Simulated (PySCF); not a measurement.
Trends in electronic spectra. Theory: TDDFT CAM-B3LYP/def2-SVPD, vertical, gas phase, core orbitals frozen in the response, def2 core potentials past Kr (PySCF 2.14.0, density-fitted response routines). Geometries: PBE0-D3(BJ)/def2-SVP; one conformer of each isolated species. Triplets are in the Tamm–Dancoff approximation. Atoms past krypton carry core potentials; spin–orbit coupling is left out.

Problem. Rank by computed S1–T1 gap, lowest first.
A. `C/C=C(/F)CC`
B. `[O+]#[C-]->[Pd](<-[AsH3])(<-[AsH3])<-[C-]#[O+]`
C. `C/C=C(\F)CC`
D. `C/C=C\[C@H](C)F`
E. `BrCBr`

Solution. B (0.37 eV), E (0.66 eV), C (2.14 eV), A (2.37 eV), D (2.77 eV).

```csv
SMILES,S1−T1 (eV),S1 (eV),T1 (eV),S1 mainly,T1 mainly,f(S1)
[O+]#[C-]->[Pd](<-[AsH3])(<-[AsH3])<-[C-]#[O+],0.37,4.24,3.88,H→L (72%),H→L (81%),0.040
BrCBr,0.66,5.74,5.08,H-1→L (90%),H→L (86%),0.000
C/C=C(\F)CC,2.14,6.50,4.36,H→L (80%),H→L+1 (46%),0.016
C/C=C(/F)CC,2.37,6.68,4.31,H→L (80%),H→L+1 (37%),0.035
C/C=C\[C@H](C)F,2.77,7.09,4.32,H→L (62%),H→L (67%),0.119
```

H and L stand for HOMO and LUMO. For `BrCBr`, `C/C=C(\F)CC` and `C/C=C(/F)CC` the leading configurations of S1 and T1 differ. Singlets come from full response and triplets from the Tamm–Dancoff approximation.

Time and hardware: 5 timed runs behind this (TDDFT CAM-B3LYP/def2-SVPD; inputs of 5 to 15 atoms) needed 35 s to 4.3 min of wall time each (median 59 s), on one thread of various AMD EPYC, Arm Neoverse and Intel Xeon processors (where recorded). Some hosts were shared with other jobs.
